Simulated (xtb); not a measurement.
C3H7O (SMILES C[CH]CO), doublet, geometry from GFN2-xTB.

The xtb input:
```
$ xtb mol.xyz --gfn 2 --uhf 1 --hess --json

# file mol.xyz
11

C     -1.89223601    -0.24806103     0.13597528
C     -0.54241439     0.34178157     0.24412449
C      0.62947001    -0.25810594    -0.42893963
O      1.86541480     0.25467953     0.01563737
H     -1.84030574    -1.27945500    -0.20679639
H     -2.41001552    -0.21770240     1.09700624
H     -2.51798949     0.31056854    -0.57048766
H     -0.42574496     1.31068765     0.69919261
H      0.60646553    -1.35835618    -0.31618966
H      0.62082017    -0.05639144    -1.51388513
H      1.87453379     0.23952489     0.97910034
```

Q: What partial charges in atom order does GFN2-xTB (xtb 6.7.1) give?

A: C1 -0.10, C2 -0.09, C3 0.09, O4 -0.44, H5 0.04, H6 0.05, H7 0.05, H8 0.04, H9 0.03, H10 0.06, H11 0.29

Q: What are the x, y and z components of the computed dipole moment (GFN2-xTB) in the frame of this geometry?

A: -1.66, -0.70 and 0.98 D
